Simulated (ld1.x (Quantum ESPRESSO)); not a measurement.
LDA (PZ) PAW dataset for Pt, scalar-relativistic all-electron reference.

| Quantity | Value |
| --- | --- |
| Element | platinum (Pt) |
| Generator | ld1.x (Quantum ESPRESSO) 7.5 |
| Type | PAW |
| Functional | LDA (PZ) |
| Relativity | scalar-relativistic |
| Frozen core | [Xe] |
| Valence charge | 24 |
| Reference configuration | 4f14 5d10 6s0 6p0 |
| Partial waves | 6s (bound, empty): rcut 2.25, rcutus 2.90 bohr; 6s channel at 0.4 Ry: rcut 2.25, rcutus 2.90 bohr; 6p (bound, empty): rcut 2.80, rcutus 3.90 bohr; 6p channel at 0.65 Ry: rcut 2.80, rcutus 3.90 bohr; 5d (bound): rcut 1.50, rcutus 1.60 bohr; 5d channel at 0.5 Ry: rcut 1.50, rcutus 1.60 bohr; 4f (bound): rcut 0.80, rcutus 1.05 bohr; 4f channel at -4.3 Ry: rcut 0.80, rcutus 1.05 bohr |
| Local potential | all-electron potential smoothed inside 2.85 bohr (lloc = -1) |
| Core correction | Bessel-smoothed model core, default radius (core density twice the valence density) |
| Augmentation charge | BESSEL, radius 0.85 bohr |

All-electron outer shells of the reference configuration (LDA (PZ), scalar-relativistic, ld1.x):

```
shell  level (eV)  outermost node (bohr)  outermost maximum (bohr)
   5s      -99.83                   0.49                      0.87
   4f      -68.07                      –                      0.38
   5p      -54.03                   0.53                      0.98
   6s       -5.22                   1.14                      2.44
   5d       -4.72                   0.57                      1.28
   6p       -0.64                   1.37                      3.78
```

(1) Tests: 4f14 5d9 6s1 6p0; 4f14 5d9 6s0 6p0; 4f14 5d8 6s0 6p0; 4f14 5d9 6s0.5 6p0; 4f14 5d8 6s1 6p0; 4f14 5d9 6s0 6p1; 4f13 5d10 6s0 6p0. Which has the largest error in its energy relative to the reference configuration, and how large is it?

The ghost test of this file was not conclusive.

Answers

(1) 4f13 5d10 6s0 6p0, with -2634 meV (all-electron minus pseudo) on +78.67 eV.

The run behind this took 5.4 s on one thread (processor not recorded).
